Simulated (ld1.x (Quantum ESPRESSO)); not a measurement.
## Building the PAW potential for I (Z = 53) (PBE, fully relativistic).

The input file (ld1.x (Quantum ESPRESSO) 7.5):

```
&input
   title='I', zed=53., rel=2, dft='PBE', iswitch=3,
   config='[Kr] 4d10 5s2 5p5', rel_dist='average',
   nld=5, rlderiv=1.35, eminld=-15.0, emaxld=5.0, deld=0.04
 /
 &inputp
   pseudotype=3, lpaw=.true., tm=.true., lloc=-2, rcloc=0.90,
   nlcc=.true., new_core_ps=.true.,
   which_augfun='PSQ', rmatch_augfun_nc=.true.,
   file_pseudopw='I.UPF', file_wfcaegen='ae.wfc', file_wfcncgen='nc.wfc', file_beta='beta', file_chi='chi', file_wfcusgen='us.wfc'
 /
6
4S  1  0   2.00   0.00  0.95  1.05  0.0
5S  2  0   2.00   0.00  0.95  1.05  0.0
4P  2  1   6.00   0.00  1.05  1.20  0.0
5P  3  1   5.00   0.00  1.05  1.20  0.0
4D  3  2  10.00   0.00  1.00  1.25  0.0
4D  3  2   0.00  -2.65  1.00  1.25  0.0
 &test
   configts(1)='4s2 4p6 4d10 5s2 5p5'
 /
```

Command:

```bash
ld1.x < I.in > I.out
```

Resulting log (shortened: banner, matrices, multipoles, cross overlaps and the repeated all-electron block are left out):

```
[... start of the log left out ...]
     Wfc 4P LC norm =  0.99940863 SC norm =  0.00058891 missing  0.00000246
     Speed at rcutus      0.861 a.u.,  v/c =  0.006285,  (v/c)^2 = -0.00003950

     Wfc 5P LC norm =  0.99992297 SC norm =  0.00007439 missing  0.00000264
     Speed at rcutus      0.915 a.u.,  v/c =  0.006680,  (v/c)^2 =  0.00004463

     Wfc 5P LC norm =  0.99993044 SC norm =  0.00005747 missing  0.00001209
     Speed at rcutus      0.755 a.u.,  v/c =  0.005506,  (v/c)^2 =  0.00003032

     Wfc 4D LC norm =  0.99955114 SC norm =  0.00044850 missing  0.00000036
     Speed at rcutus      1.206 a.u.,  v/c =  0.008798,  (v/c)^2 =  0.00007740

     Wfc 4D LC norm =  0.99956053 SC norm =  0.00043066 missing  0.00000881
     Speed at rcutus      1.252 a.u.,  v/c =  0.009136,  (v/c)^2 =  0.00008346
      Wfc-us  4S rcutus= 1.056  Estimated cut-off energy=    48.03 Ry
      Wfc-us  5S rcutus= 1.056  Estimated cut-off energy=    93.07 Ry
      Wfc-us  4P rcutus= 1.197  Estimated cut-off energy=    59.82 Ry
      Wfc-us  4P rcutus= 1.197  Estimated cut-off energy=    59.37 Ry
      Wfc-us  5P rcutus= 1.197  Estimated cut-off energy=   110.44 Ry
      Wfc-us  5P rcutus= 1.197  Estimated cut-off energy=   108.44 Ry
      Wfc-us  4D rcutus= 1.258  Estimated cut-off energy=    75.02 Ry
      Wfc-us  4D rcutus= 1.258  Estimated cut-off energy=    74.89 Ry
      Wfc-us  4D rcutus= 1.258  Estimated cut-off energy=    82.73 Ry
      Wfc-us  4D rcutus= 1.258  Estimated cut-off energy=    81.20 Ry

     Required augmentation: PSQ   radius:    1.250000

     Q pseudized with Bessel functions
     Expected ecutrho=     588.3881 due to l1=  1   l2=  2

 %%%%%%%%%%%%%%%%%%%%%%%%%%%%%%%%%%%%%%%%%%%%%%%%%%%%%%%%%%%%%%%%%%%%%%%%%%%%%%
     Error in routine new_paw_hamiltonian (1):
     negative rho
 %%%%%%%%%%%%%%%%%%%%%%%%%%%%%%%%%%%%%%%%%%%%%%%%%%%%%%%%%%%%%%%%%%%%%%%%%%%%%%

     stopping ...
```

The run stopped because the spherical valence density built from the smooth waves and the augmentation charge turned negative at some radius.

The run took about 0.15 s on one core of a shared server CPU.
